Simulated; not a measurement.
Input:

Input:
```yaml
crystal:
  periodic: [false, false, false]
  atoms:
    - {symbol: Y, position_ang: [1.11607208, -0.02493613, -0.00877934]}
    - {symbol: I, position_ang: [-0.38311617, 1.74458709, -1.42816909]}
    - {symbol: I, position_ang: [-0.43814441, -1.72623786, 1.43462936]}
basis:
  gaussian:
    orbitals: def2-TZVPP
hamiltonian:
  xc: pbe
total_charge: 1
magnetization: {spin_polarized: false}
correlation: {method: rpa, electrons: outside_noble_gas}
```

Q: Which total energy does the run end on?

A: -631.64360 Eh (RPA@PBE/def2-TZVPP). The basis has 156 functions.
